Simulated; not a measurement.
Reactions of C2H6F2Si, SMILES `CC[SiH](F)F`.

Gas-phase electronic energies from the program, PBE0-D4/def2-TZVP geometries. CCSD(T)/CBS is the MP2 limit (def2-TZVPP, def2-QZVPP) plus CCSD(T) − MP2 in def2-TZVPP, frozen cores. This one scheme is used for every species, atoms too. For atomizations the MP2-based limit and the directly extrapolated one differ by several kJ/mol either way, and by 10 to 25 for some Ge, Se and Sn compounds, so smaller differences from it don't rank the levels. Functionals use def2-TZVPP. No spin–orbit coupling; open shells (•) take unrestricted orbitals. Spin–orbit coupling would lower the free atoms: a little for C, F, Si. For Ge outer-core shells are correlated without core-valence functions, so the limit isn't a true one: a few kJ/mol of doubt a bond, and 10 to 20 or more in all where bonds break to atoms. Scalar relativity is left out up to krypton. Each species was taken in one conformer, which may not be the lowest.

| reaction | CCSD(T)/CBS(def2) (kcal/mol) |
| --- | --- |
| `CC[SiH](F)F` + H₂ → `C[SiH](F)F` + CH₄ | ? |
| `CC[SiH](F)F` → `CCF` + `F[SiH]` | 105.1 |
| `CC[SiH](F)F` → 2 C• + 2 F• + 6 H• + Si• | 1046.2 |
| `CC[SiH](F)F` + `CC#C[O][GeH3]` → `F[SiH](F)[O][GeH3]` + `CC#CCC` | ? |
| `CC[SiH](F)F` → `CC(F)[SiH2]F` | ? |
| `CC[SiH](F)F` → `C[Si](C)(F)F` | -16.1 |
| `CC[SiH](F)F` + SiH₄ → `CC[SiH](F)[SiH3]` + H–F | 39.3 |
| `CC[SiH](F)F` + `BN(C)[SiH2]F` → `F[SiH2][SiH](F)F` + `BN(C)CC` | 35.1 |
| `CC[SiH](F)F` + `F[SiH2]N[SiH2][SiH3]` → `F[SiH2]N[SiH](F)F` + `CC[SiH2][SiH3]` | -4.7 |
| `CC[SiH](F)F` + `C=C[SiH2]S[SiH](Cl)Cl` → `C=C[SiH2]S[SiH](F)F` + `CC[SiH](Cl)Cl` | -0.7 |

Problem. Fill in the missing values. (Estimate.)

Solution. The program gave: `CC[SiH](F)F` + H₂ → `C[SiH](F)F` + CH₄: -19.2 kcal/mol; `CC[SiH](F)F` + `CC#C[O][GeH3]` → `F[SiH](F)[O][GeH3]` + `CC#CCC`: -50.2 kcal/mol; `CC[SiH](F)F` → `CC(F)[SiH2]F`: +61.9 kcal/mol.

Largest T1 diagnostic: 0.015, for `F[SiH]`.

Wall-clock times of runs on species here (2 to 15 atoms): PBE0-D4/def2-TZVPP single point (23 runs), 0.05 to 13 s each on 2 to 4 threads, plus one NVIDIA H100 GPU for 2 of the runs; PBE0-D4/def2-TZVP vibrational analysis (16 runs), 0.15 s to 17 min each on 2 to 4 threads. They ran on various AMD EPYC, Arm Neoverse and Intel Xeon processors (where recorded). Some hosts and some GPUs were shared, so the times are rough. The program was a development build.
